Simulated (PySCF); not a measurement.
Method: PySCF 2.14.0 with B3LYP-D3(BJ)/def2-TZVP // r2SCAN-D4/def2-SVP. Gas-phase values, no solvent. One relaxed conformer stands for a flexible species; it need not be the lowest. B3LYP has the VWN-RPA correlation part, as in Gaussian. 

Reference species: [W(Cl)4(NH2)2] (neutral, multiplicity 1).

The charge on the central atom (Mulliken) comes out as 1.24 e and the coordination number is 6. The HOMO is -8.01 eV.

Changed species: [W(Cl)6] (0 of 6 Cl replaced by NH2; the reference has 2 of 6 Cl replaced by NH2).

Problem. Give the shifts of the charge on the central atom (Mulliken), coordination number and HOMO.

Solution. the charge on the central atom (Mulliken) decreases by 0.15 e, to 1.09 e; the coordination number is nearly the same; the HOMO falls by 0.91 eV, to -8.92 eV.
